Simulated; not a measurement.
Reactions of `F[Si](F)(I)I`.

Gas-phase electronic energies from the program, PBE0-D4/def2-TZVP geometries. CCSD(T)/CBS is the MP2 limit (def2-TZVPP, def2-QZVPP) plus CCSD(T) − MP2 in def2-TZVPP, frozen cores. This one scheme is used for every species, atoms too. Functionals use def2-TZVPP. B3LYP here is the variant with VWN-RPA as its local correlation; programs differ in this. Open shells (•) are unrestricted, without spin–orbit coupling. Spin–orbit coupling would lower the free atoms: a little for F, Si; strongly for I. def2 core potentials past Kr. Bonds to I are less sure, by a few kJ/mol each and by 10 to 20 or more in all where they break to atoms, as the def2 sets lack core-valence functions.

```tsv
reaction	RPA@PBE/def2-TZVPP (eV)	CCSD/CBS(def2) (eV)	B3LYP-D4 (eV)
`F[Si](F)(I)I` + CH₄ → `C[Si](F)(F)I` + HI	0.55	0.66	0.67
`F[Si](F)(I)I` → I• + `F[Si](F)I`•	3.10	3.59	3.35
`F[Si](F)(I)I` + H–F → `F[Si](F)(F)I` + HI	-0.84	-0.73	-0.73
`F[Si](F)(I)I` → 2 F• + 2 I• + Si•	15.67	17.77	17.53
`F[Si](F)(I)I` → `F[Si]F` + I₂	2.77	3.02	2.87
`F[Si](F)(I)I` + HCl → `F[Si](F)(Cl)I` + HI	-0.24	-0.18	-0.20
```

Question: Give the CCSD(T)/CBS values in the same order. (Estimate.)

Answer: Computed: 0.68, 3.71, -0.68, 18.21, 3.05, -0.17 eV.

Largest T1 diagnostic: 0.015, for `F[Si]F`.

Wall times of runs on species here (2 to 8 atoms): PBE0-D4/def2-TZVPP single point (11 runs), 0.15 to 3.5 s each; MP2/def2-QZVPP single point (4 runs), 7 to 13 s each. They ran on 2 to 4 threads of various AMD EPYC and Arm Neoverse processors (where recorded). Some hosts were shared with other jobs. The program was a development build.
